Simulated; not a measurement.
All-electron atom: Re+ in [Xe] 4f14 5d4 6s1 5f1 (not the ground configuration). All-electron calculation, Dirac Kohn-Sham, BLYP, spin-unpolarised, spherical densities, point nucleus; open shells are shared between the two j in proportion to 2j + 1. Program: a radial shooting solver on a logarithmic mesh with Libxc functionals.

Normalised radial functions P(r) = r R(r) (large component), r in bohr:

```
   r/bohr * 6p3/2 (the largest magnitude, 0.618, reaches the edge; | marks zero)
 0.002163                             *
 0.002559                             *
 0.003027                             *
  0.00358                             *
 0.004235                             *
  0.00501                             *
 0.005927                             *
 0.007011                             |*
 0.008294                             |*
 0.009811                             |*
  0.01161                             |*
  0.01373                             | *
  0.01624                             | *
  0.01921                             | *
  0.02273                             |  *
  0.02688                             |  *
   0.0318                             |   *
  0.03762                             |   *
   0.0445                             |   *
  0.05264                             |  *
  0.06227                             | *
  0.07366                             |*
  0.08714                            *|
   0.1031                          *  |
   0.1219                        *    |
   0.1454                        *    |
    0.172                        *    |
   0.2035                           * |
   0.2407                             |*
   0.2847                             |    *
   0.3368                             |      *
   0.3984                             |       *
   0.4713                             |    *
   0.5575                             *
   0.6595                       *     |
   0.7801                  *          |
   0.9229                *            |
    1.092                 *           |
    1.291                       *     |
    1.528                             |*
    1.807                             |          *
    2.138                             |                  *
    2.529                             |                        *
    2.991                             |                          *
    3.539                             |                         *
    4.186                             |                    *
    4.952                             |              *
    5.858                             |         *
    6.929                             |    *
    8.197                             | *
    9.696                             |*
    11.47                             *
    13.57                             *
    16.05                             *
    18.99                             *
    22.46                             *
    26.57                             *
```

6p3/2 (empty): eigenvalue -10.378 eV, 4 radial nodes at r = 0.0800, 0.230, 0.559, 1.48 bohr, <r> = 3.48 bohr, 90 % of the charge inside 5.07 bohr.

The calculation behind this took 0.22 s on one thread (processor not recorded).
